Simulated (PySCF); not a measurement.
The vertical singlet excitations below were computed for one of the candidates. Computed with TDDFT wB97X-D/def2-SVPD, vertical, gas phase, core orbitals frozen in the response (PySCF). Geometries: PBE0-D3(BJ)/def2-SVP, one conformer each. Relativistic effects are left out although some hold elements past zinc.

```csv
state,ν̃ (cm⁻¹),f,"main configurations (H = HOMO, L = LUMO)"
S1,42470,0.0019,"H→L+1 (79%), H→L+4 (8%)"
S2,51720,0.0050,H→L (89%)
S3,52270,0.0013,H-1→L+1 (72%)
S4,53730,0.0001,"H→L+3 (47%), H→L+4 (30%), H→L+1 (11%)"
S5,55170,0.036,"H→L+4 (55%), H→L+3 (28%)"
S6,55680,0.099,"H→L+2 (75%), H→L+3 (15%)"
S7,60360,0.088,"H-1→L (75%), H-3→L (8%)"
S8,61660,0.017,"H-2→L+1 (36%), H-1→L+4 (22%), H-1→L+2 (11%)"
S9,61910,0.0097,"H-3→L+1 (35%), H-1→L+3 (21%), H-1→L+1 (15%)"
S10,62230,0.0087,H→L+5 (79%)
```

Question: Which candidate is it?
A. `FC[BH2-][AsH3+]`
B. `COC[BH2-][AsH3+]`
C. `CB(C)[BH2-][AsH3+]`

Answer: C. Its S1, at 5.27 eV, is the lowest among the candidates; the nearest of the others has S1 at 6.82 eV. S1 is HOMO→LUMO+1 (79%), HOMO→LUMO+4 (8%). Löwdin shares by element: HOMO boron 59%, carbon 18% (atoms not listed hold the other 24%); LUMO hydrogen 39% or more, arsenic 30% (atoms not listed hold the other 31%). At the same level the other candidates give, for their lowest levels:
- `COC[BH2-][AsH3+]`: 6.82 eV (f 0.008); 7.02 eV (f 0.003); 7.16 eV (f 0.010); 7.41 eV (f 0.002); 7.51 eV (f 0.006); T1 6.78 eV; HOMO -8.81, LUMO 1.42 eV
- `FC[BH2-][AsH3+]`: 7.56 eV (f 0.064); 7.59 eV (f 0.007); 7.75 eV (f 0.010); 7.79 eV (f 0.021); 7.85 eV (f 0.027); T1 7.08 eV; HOMO -10.14, LUMO 1.49 eV

The values belong to the conformer `[CH3:1][B:2]([CH3:3])[BH2-:4][AsH3+:5]`: C1–B2–B4–As5 -174°.
Triplets come from the Tamm–Dancoff approximation.

Without π bonds the low states may be Rydberg-like; a valence basis with one diffuse set may place them up to an eV too high.

Timing: 3 timed runs behind this (TDDFT wB97X-D/def2-SVPD; inputs of 11 to 16 atoms) needed 91 s to 1.8 min of wall time each, on one thread of Arm Neoverse V1 or Arm Neoverse V2 (where recorded). Some hosts were shared with other jobs, which can slow a run.
